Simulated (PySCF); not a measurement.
Spectrum to structure. Method: TDDFT wB97X-D/def2-SVPD, vertical, gas phase, core orbitals frozen in the response (PySCF). Geometries: GFN2-xTB, one conformer each.

| state | E (eV) | λ (nm) | f |
| --- | --- | --- | --- |
| S1 | 6.36 | 195.0 | 0.040 |
| S2 | 6.73 | 184.3 | 0.514 |
| S3 | 7.16 | 173.3 | 0.0016 |
| S4 | 7.35 | 168.6 | 0.0001 |
| S5 | 7.84 | 158.1 | 0.015 |
| S6 | 7.93 | 156.3 | 0.012 |
| S7 | 8.34 | 148.7 | 0.018 |
| S8 | 8.43 | 147.2 | 0.0083 |

Triplets computed (Tamm–Dancoff): 4.33, 6.32, 7.13 eV.

Orbital energies (eV): HOMO-3 -11.24, HOMO-2 -11.16, HOMO-1 -10.78, HOMO -8.12, LUMO 2.36, LUMO+1 2.60, LUMO+2 2.78.

**Question.** Which candidate is it? All have the formula C6H12O.
A. `OCC1CCCC1`
B. `CO/C=C\C(C)C`
C. `O(C)C/C(=C\C)C`
D. `OC1CCCCC1`

**Answer.** B. Its S1, at 6.36 eV, is the lowest among the candidates; the nearest of the others has S1 at 6.83 eV. S1 is HOMO→LUMO (76%), HOMO→LUMO+3 (12%). Löwdin shares by element: HOMO carbon 54% or more, oxygen 25% (atoms not listed hold the other 21%); LUMO carbon 40% or more, hydrogen 15% or more (atoms not listed hold the other 46%). At the same level the other candidates give, for their lowest levels:
- `OCC1CCCC1`: 7.18 eV (f 0.005); 8.39 eV (f 0.018); 8.56 eV (f 0.004); 8.67 eV (f 0.014); 8.80 eV (f 0.042); T1 6.95 eV; HOMO -9.65, LUMO 2.27 eV
- `C/C=C(/C)COC`: 6.83 eV (f 0.005); 7.06 eV (f 0.020); 7.13 eV (f 0.388); 7.58 eV (f 0.024); 7.89 eV (f 0.002); T1 4.47 eV; HOMO -8.85, LUMO 2.17 eV
- `OC1CCCCC1`: 7.25 eV (f 0.015); 8.16 eV (f 0.002); 8.29 eV (f 0.006); 8.69 eV (f 0.011); 8.75 eV (f 0.040); T1 7.05 eV; HOMO -9.46, LUMO 2.39 eV

Conformer computed: `[CH3:1][O:2]/[CH:3]=[CH:4]\[CH:5]([CH3:6])[CH3:7]`: C1–O2–C3–C4 -173°, C3–C4–C5–C6 115°.

Timing: 4 timed runs behind this (TDDFT wB97X-D/def2-SVPD; inputs of 19 atoms) took 38 to 58 s of wall time each, on one thread (processor not recorded).
